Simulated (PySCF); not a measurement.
In(H)3(NH3) (H₆InN), SMILES N.[InH3] (of its parts, which are bonded in the computed structure), neutral, multiplicity 1. Atoms are numbered in the order given.

```xyz
8

In     0.0000     0.0000     0.3946
H      1.4948     0.8630     0.5826
H     -1.4948     0.8630     0.5826
H      0.0000    -1.7260     0.5826
N      0.0000     0.0000    -2.0002
H     -0.8200    -0.4734    -2.3605
H      0.8200    -0.4734    -2.3605
H      0.0000     0.9469    -2.3605
```

Geometry: PBE0-D3(BJ)/def2-TZVP. The def2 effective core potentials stand for the cores of In; spin–orbit coupling is left out.

Computed with PBE/def2-TZVPD (PySCF).

Gas-phase values at a fixed geometry.

```
Quantity                                                                                                        Result
---------------------------------------------------------------------------------------------  -----------------------
total energy                                                                                        -248.41945 hartree
point group                                                                                                        C3v
highest occupied level                                                                                        -6.14 eV
lowest empty level                                                                                            -1.50 eV
orbital gap                                                                                                    4.64 eV
dipole moment                                                                                                   4.65 D
quadrupole, principal values (traceless, Buckingham form, about the centre of nuclear charge)  -6.82, -6.82, 13.65 D·Å
mean static polarisability                                                                        60.7 bohr³ (9.00 Å³)
polarisability, principal values                                                                60.1, 61.0, 61.0 bohr³
```
